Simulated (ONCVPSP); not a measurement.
terbium: ONCV pseudisation with PW91, scalar-relativistic reference atom.

The input file (ONCVPSP 4.0.1):

```
# ATOM AND REFERENCE CONFIGURATION
# atsym  z   nc   nv     iexc    psfile
  Tb 65.00    9    4  -109134      upf
#
#   n    l    f
    1    0    2.00
    2    0    2.00
    2    1    6.00
    3    0    2.00
    3    1    6.00
    3    2   10.00
    4    0    2.00
    4    1    6.00
    4    2   10.00
    4    3    9.00
    5    0    2.00
    5    1    6.00
    6    0    2.00
#
# PSEUDOPOTENTIAL AND OPTIMIZATION
# lmax
    3
#
#   l,   rc,      ep,       ncon, nbas, qcut
    0    2.00    0.00    4    7    4.90
    1    2.10    0.00    4    7    5.30
    2    1.80    0.43    3    8    5.60
    3    1.00    0.00    4    8   17.60
#
# LOCAL POTENTIAL
# lloc, lpopt,  rc(5),   dvloc0
    4    5    0.85    0.00
#
# VANDERBILT-KLEINMAN-BYLANDER PROJECTORs
# l, nproj, debl
    0    2    0.70
    1    3    2.80
    2    2    3.60
    3    2    3.70
#
# MODEL CORE CHARGE
# icmod, fcfact, rcfact
    3    2.00    1.70
#
# LOG DERIVATIVE ANALYSIS
# epsh1, epsh2, depsh
   -3.00    5.00    0.02
#
# OUTPUT GRID
# rlmax, drl
    6.00    0.01
#
# TEST CONFIGURATIONS
# ncnf
    4
# nvcnf
#   n    l    f
    4
    4    3    9.00
    5    0    2.00
    5    1    6.00
    6    0    1.00
#
    4
    4    3    9.00
    5    0    2.00
    5    1    6.00
    6    0    0.00
#
    4
    4    3    8.00
    5    0    2.00
    5    1    6.00
    6    0    0.00
#
    4
    4    3    8.00
    5    0    2.00
    5    1    6.00
    6    0    2.00
#
```

Command:

```bash
oncvpsp.x < Tb.dat > Tb.out
```

Resulting log (shortened: citation, most of the input echo, consistency checks and plot data are left out):

```
ONCVPSP  (Optimized Norm-Conservinng Vanderbilt PSeudopotential)
scalar-relativistic version 4.0.1

. Perdew, J. A. Chevary, S. H. Vosko, K. A. Jackson, M. R. Pederson, D. J. Singh, and C. Fiolhais,  Phys. Rev. B 46, 6671 (1992)
LXC   Correlation
LXC     Perdew & Wang 91 (GGA)
LXC     [1] J. P. Perdew. In P. Ziesche and H. Eschrig, editors, Proceedings of the 75. WE-Heraeus-Seminar and 21st Annual International Symposium on Electronic Structure of Solids, 11. Berlin, 1991. Akademie Verlag.
LXC     [2] J. P. Perdew, J. A. Chevary, S. H. Vosko, K. A. Jackson, M. R. Pederson, D. J. Singh, and C. Fiolhais,  Phys. Rev. B 46, 6671 (1992)

sratom123: lschfb convergence ERROR n,l,iter=   4   3   4
```

The run stopped because the all-electron bound-state solver failed for one shell.

The run took about 0.07 s on one core of a shared server CPU.
